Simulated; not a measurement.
Species: C3H8Si, SMILES `C/C=[SiH]/C` (charge 0, multiplicity 1), formula C$_{3}$H$_{8}$Si.

How many basis functions does frozen-core CCSD(T)/cc-pVTZ // PBE0-D3(BJ)/def2-TZVP use, how many core orbitals are frozen, and how many electrons are correlated?

236 basis functions and 8 frozen orbitals, which leaves 24 correlated electrons. Core time is of the order of minutes.
